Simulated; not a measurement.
`CB1N=C1C` + `[OH][In]([Cl])[Br]` → `C[O][In]([Cl])[Br]` + `CB1C=N1` at 600 K and 1 bar (substitution at a C–C bond).

Program: an electronic-structure code. Geometries: PBE0-D4/def2-TZVP. ΔE: electronic, gas phase. CCSD(T)/CBS adds triple-zeta CCSD(T) − MP2 to the extrapolated MP2 energy (def2 sets, frozen cores). Elements past krypton have def2 core potentials. For Br, In outer-core shells are correlated without core-valence functions, which leaves a few kJ/mol of doubt a bond. Scalar relativity is left out up to krypton. Each species was taken in one conformer, which may not be the lowest.

```
             species  CCSD(T)/CBS energy (Eh)  H − E (kJ/mol)  S (J/(mol·K))
          `CB1N=C1C`               -197.24373           285.8          416.0
`[OH][In]([Cl])[Br]`              -3298.81138            86.3          426.6
`C[O][In]([Cl])[Br]`              -3338.04885           172.9          496.7
           `CB1C=N1`               -157.97004           198.0          356.3
```

H − E and S are ideal-gas, rigid-rotor, harmonic terms from PBE0-D4/def2-TZVP, for one conformer and one mirror image of each species. 1 Eh = 2625.50 kJ/mol, R = 8.31446 J/(mol·K).

Q: By hand: ΔE, ΔH, ΔS and ΔG.

A: ΔE = (-3338.04885) + (-157.97004) − (-197.24373) − (-3298.81138) = 0.03622 Eh = 95.1 kJ/mol. Δ(H − E) = 172.9 + 198.0 − 285.8 − 86.3 = -1.2, so ΔH = 93.9 kJ/mol. ΔS = 496.7 + 356.3 − 416.0 − 426.6 = 10.4 J/(mol·K). ΔG = 93.9 − 600 × (10.4)/1000 = 87.7 kJ/mol.

Q: By hand: the equilibrium constant, and the temperature at which ΔG would vanish if ΔH and ΔS stayed fixed.

A: log₁₀ K = −ΔG/(RT ln 10) = -7.6. ΔG = 0 at ΔH/ΔS = 9029 K, far beyond where these terms or the molecules hold.

The number of gas molecules stays the same, so ΔS is small and ΔH decides. A doubt of 5 kJ/mol in ΔE shifts log₁₀ K by 0.4 here. Other conformers and mirror images would add mixing entropy, several J/(mol·K) or more a flexible species. Modes under 60 cm⁻¹, often nearly free rotors, make the harmonic entropy too high. These are equilibria of isolated gas molecules and say nothing of rates. Largest T1 diagnostic: 0.014 (customary marks: 0.02 for closed shells, 0.045 for open ones).

Wall times of runs on species here (5 to 11 atoms): PBE0-D4/def2-TZVP relaxation (4 runs), 13 to 48 s each on 2 to 4 threads, plus one NVIDIA H100 GPU for one of the runs; PBE0-D4/def2-TZVP vibrational analysis (4 runs), 60 s to 2.2 min each on 2 to 4 threads, plus one NVIDIA H100 GPU for one of the runs. They ran on various AMD EPYC, Arm Neoverse and Intel Xeon processors (where recorded). Some hosts and some GPUs were shared, and the program was a development build.
